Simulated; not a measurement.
Reaction (hydrogenolysis of a C–C bond): `CBCCO` + H₂ → `CBC` + CH₃OH

Calculated with an electronic-structure code (gas phase, PBE0-D4/def2-TZVP geometries, no zero-point term in ΔE). CCSD(T)/CBS adds triple-zeta CCSD(T) − MP2 to the extrapolated MP2 energy (def2 sets, frozen cores). This one scheme is used for every species. DFT in def2-TZVPP. B3LYP here is the variant with VWN-RPA as its local correlation; programs differ in this. One conformer a species, not always the lowest.

`CBCCO`:

Cartesian coordinates in Å:
```
C 1.036 -0.119 -1.699
B 1.113 0.557 -0.298
C 0.026 0.447 0.820
C -1.161 -0.461 0.583
O -2.145 -0.384 1.596
H 0.294 -0.911 -1.813
H 2.010 -0.476 -2.045
H 0.767 0.683 -2.406
H 2.059 1.263 -0.064
H 0.544 0.170 1.753
H -0.327 1.471 1.020
H -1.675 -0.180 -0.340
H -0.822 -1.499 0.454
H -1.720 -0.560 2.439
```

H₂:

Z-matrix (Å, degrees):
```
H
H 1 0.746
```

`CBC`:

Cartesian coordinates in Å:
```
C -1.289 -0.447 0.218
B -0.035 0.472 0.319
C 1.310 0.171 -0.406
H -1.967 0.057 -0.491
H -1.856 -0.520 1.149
H -1.100 -1.446 -0.181
H -0.110 1.466 0.995
H 1.823 1.065 -0.771
H 1.250 -0.574 -1.202
H 1.974 -0.244 0.369
```

CH₃OH:

```xyz
6

C     0.212    0.286    0.009
O    -0.977   -0.453    0.172
H    -0.001    1.308    0.324
H     0.547    0.314   -1.035
H     1.031   -0.097    0.630
H    -0.813   -1.358   -0.101
```

```
          level  ΔE (kJ/mol)  difference from CCSD(T)/CBS
    LDA (SPW92)        -44.5                          9.2
         B97M-V        -60.3                         -6.6
       BHLYP-D4        -61.8                         -8.1
   CAM-B3LYP-D4        -58.3                         -4.6
        ωB97X-V        -54.5                         -0.8
          B3LYP        -67.8                        -14.1
          BHLYP        -69.1                        -15.4
   MP2/def2-SVP        -51.7                          2.0
CCSD/def2-TZVPP        -59.0                         -5.3
   HF/CBS(def2)        -78.0                        -24.3
    CCSD(T)/CBS        -53.7                            0
```

Largest T1 diagnostic among the species: 0.010.

Leaving LDA and LC-ωPBE aside and taking each functional with its dispersion term where it has one, the values, not all of them listed here, spread over 14.1 kJ/mol, from B2PLYP to revPBE-D4. LDA lies +14.0 kJ/mol from PBE without D4. In def2-TZVPP, CCSD(T) changes the Hartree–Fock value by +23.5 kJ/mol (the triples alone add +4.7 kJ/mol) and MP2 changes it by +26.6 kJ/mol. The D4 term adds +9.9 kJ/mol with B3LYP and +5.6 kJ/mol with PBE0; it sums over pairs of atoms, weighted by their polarisabilities, and B3LYP, whose exchange is more repulsive, gets the larger term.

CCSD(T)/CBS has its own doubt, a few kJ/mol and more with outer-core shells, so smaller differences from it don't rank the levels.

Wall-clock times of runs on species here (2 to 14 atoms): revPBE-D4/def2-TZVPP single point (4 runs), 0.1 to 2.7 s each; PBE0-D4/def2-TZVPP single point (4 runs), 0.05 to 3 s each; CAM-B3LYP-D4/def2-TZVPP single point (4 runs), 0.1 to 3.5 s each; B3LYP-D4/def2-TZVPP single point (4 runs), 0.1 to 4.4 s each; PBE0-D4/def2-TZVP relaxation (4 runs), 0.15 to 70 s each; PBE0-D4/def2-TZVP vibrational analysis (4 runs), 0.15 s to 3.1 min each. They ran on 2 to 4 threads of virtual AMD Turin (where recorded). Some hosts were shared, and the program was a development build.
